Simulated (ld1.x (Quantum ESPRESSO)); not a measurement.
**How hard is this Mn (Z = 25) RRKJ potential?**

Mn (Z = 25), norm-conserving RRKJ (Kleinman–Bylander form), made with ld1.x (Quantum ESPRESSO) 7.5 (LDA (PZ), fully relativistic). Core [Ar], reference 3d5 4s2 4p0. Waves: 4s (bound): rc 2.45 bohr; 3d (bound): rc 0.90 bohr; 4p (bound, empty): rc 2.25 bohr. Local part: the p channel. Core correction: Bessel-smoothed model core inside 0.90 bohr. rho0 = 0.02.

Open shells are filled in proportion to 2j + 1 (rel_dist='average').

The pseudo-atom Hamiltonian at the reference potential is diagonalised in spherical Bessel functions j_l(qr) that vanish at 20 bohr, with q² up to the cutoff. All-electron valence levels (Ry): 4s -0.3887, 3d3/2 -0.5203, 3d5/2 -0.5115, 4p1/2 -0.1105, 4p3/2 -0.1073.

Q: How do the lowest levels (Ry) of each channel move with the cutoff, and are there ghosts?

A:

```tsv
cutoff (Ry)	s #1	s #2	s #3	d3/2 #1	d3/2 #2	d5/2 #1	p1/2 #1	p3/2 #1	p3/2 #2	f #1	f #2	Σ f·Δε (mRy)
8	-11.7770	-0.3623	0.0093	0.0580	0.1370	0.0580	-0.1067	-0.1067	0.0478	0.1114	0.2355	2918.7
21	-21.4915	-0.3863	0.0066	0.0578	0.1362	0.0578	-0.1082	-0.1082	0.0476	0.1114	0.2355	2869.9
45	-26.7679	-0.3887	0.0062	0.0569	0.1320	0.0568	-0.1084	-0.1084	0.0475	0.1114	0.2355	2859.9
80	-26.8974	-0.3887	0.0062	-0.0684	0.0656	-0.0681	-0.1084	-0.1084	0.0475	0.1114	0.2355	2234.6
140	-26.9017	-0.3888	0.0062	-0.4989	0.0608	-0.4907	-0.1084	-0.1084	0.0475	0.1114	0.2355	105.6
260	-26.9018	-0.3888	0.0062	-0.5203	0.0607	-0.5116	-0.1084	-0.1084	0.0475	0.1114	0.2355	0.1
400	-26.9018	-0.3888	0.0062	-0.5204	0.0607	-0.5116	-0.1084	-0.1084	0.0475	0.1114	0.2355	0.0
```

Result: ghost state, extra bound levels that the all-electron valence spectrum of the same l lacks: s at -366.0 eV (a true bound ghost makes a file unfit for plane-wave use); 10 mRy is reached at 180 Ry and 1 mRy at 200 Ry.

Its largest configuration-test error is -3017 meV.

Run time: the calculation behind this took 1.5 s of wall time on one thread (processor not recorded).
